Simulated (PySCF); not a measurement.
Compound: C6H4N2Se.
Cartesian coordinates in Å at the GFN2-xTB level; atoms count from 1:
```
atom  x, y, z in Å
N1     2.659    2.237   -1.875
C2     1.836    1.588   -1.410
C3     0.821    0.801   -0.846
C4     0.947   -0.471   -0.454
C5    -0.261   -1.166    0.083
C6    -1.345   -0.130    0.427
C7    -1.331    0.201    1.825
N8    -1.290    0.461    2.938
Se9   -0.928    1.558   -0.603
H10    1.876   -1.012   -0.540
H11   -0.633   -1.867   -0.673
H12   -0.004   -1.749    0.972
H13   -2.350   -0.451    0.140
```

A PySCF run (density fitting, gas phase, GFN2-xTB geometry) gave HOMO -5.82 eV, LUMO -2.70 eV, dipole 4.93 D and E = -2741.700 Eh.

Question: Which of these levels was it?
A. PBE0/def2-SVPD
B. B97-D/6-31G
C. PBE0/pcSseg-1
D. BLYP/6-31G
E. BLYP/pcSseg-1

Answer: E. It is BLYP/pcSseg-1. All candidates on this geometry:

| level and settings | kind | basis functions | SCF cycles | E (Eh) | HOMO (eV) | LUMO (eV) | dipole (D) |
| --- | --- | --- | --- | --- | --- | --- | --- |
| BLYP/pcSseg-1 | GGA | 197 | 16 | -2741.7002 | -5.82 | -2.70 | 4.93 |
| BLYP/6-31G, fitting basis def2-universal-jkfit | GGA | 107 | 14 | -2741.4915 | -5.56 | -2.33 | 4.99 |
| B97-D/6-31G | GGA | 107 | 15 | -2742.5345 | -5.73 | -2.45 | 5.07 |
| PBE0/def2-SVPD | global hybrid | 233 | 13 | -2740.8267 | -7.10 | -2.07 | 5.18 |
| PBE0/pcSseg-1 | global hybrid | 197 | 14 | -2741.0592 | -7.11 | -2.03 | 5.15 |

The nearest other candidate, by the summed differences of HOMO and LUMO, is B97-D/6-31G: its HOMO differs by +0.09 eV and its LUMO by +0.25 eV. B97-D ran without the empirical dispersion term, which would shift the total energy alone. Cycle counts include a coarse-grid stage where the run had one.

Wall-clock times with 13 atoms in the input: BLYP/6-31G NMR shielding, 14 s; PBE0/pcSseg-1 NMR shielding, 19 s; TDDFT PBE0/def2-SVPD, 25 s; B97-D/6-31G NMR shielding, 26 s; BLYP/pcSseg-1 NMR shielding, 52 s. They ran on one thread of AMD EPYC 9R45 or Arm Neoverse V1. The times give a sense of scale, and aren't a controlled comparison. The hosts were shared with other jobs.
